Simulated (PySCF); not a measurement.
Molecule: `C(CS(C)(=O)=O)B(F)F`, C$_{3}$H$_{7}$BF$_{2}$O$_{2}$S.

Bonds (- single, = double, # triple, : aromatic): C1-S2, S2=O3, S2=O4, S2-C5, C5-C6, C6-B7, B7-F8, B7-F9. C1 carries H10, H11, H12; C5 carries H13, H14; C6 carries H15, H16.

Frames of a GFN2-xTB Langevin trajectory at 600 K; GIAO PBE0/pcSseg-1 shieldings in PySCF 2.14, gas phase, non-relativistic; equivalent atoms averaged within each frame.

References, each an isolated molecule treated in the same way: TMS for 13C (σref 186.93) and 1H (σref 31.72); 33S (σref 503.73) against CS2; 17O (σref 336.08) against H2O; 11B (σref 100.07) vs BF3·OEt2; CFCl3 for 19F (σref 170.95). The references are static minima.

Task: How do the shifts (ppm) fluctuate along the trajectory?

Result: 
```
         time (fs)    C1    C5    C6   S2  O3/O4    B7  F8/F9  H15/H16  H10/H11/H12  H13/H14
optimised geometry  47.2  55.9   4.2  299  202.6  28.6  -67.6     1.92         2.67     2.58
               250  49.2  47.9   9.1  294  233.1  27.1  -74.8     3.84         3.15     2.59
               425  50.6  47.9  12.3  263  211.1  30.6  -62.1     1.71         2.92     2.64
               625  41.8  52.6  19.2  315  218.5  29.8  -63.3     3.08         3.31     1.94
               800  57.5  63.3  11.8  315  234.1  26.6  -61.7     2.16         3.73     3.45
              1000  47.8  64.9  13.0  317  241.6  29.4  -59.5     1.04         2.70     5.00
    mean of frames  49.4  55.3  13.1  301  227.7  28.7  -64.3     2.37         3.16     3.12
standard deviation   5.6   8.3   3.7   23   12.5   1.7    6.0     1.11         0.39     1.18
```

5 frames give an uncertainty of the mean of about the standard deviation over 2.2 at best, since frames this close in time may not be independent; classical motion lacks zero-point vibration, and the reference would need the same averaging.

Time and hardware: 5 timed runs behind this (PBE0/pcSseg-1 NMR shielding; inputs of 16 atoms) needed 24 to 34 s of wall time each (median 25 s), on one thread of Arm Neoverse V2 or Intel Xeon 6975P-C. The hosts were shared with other jobs.
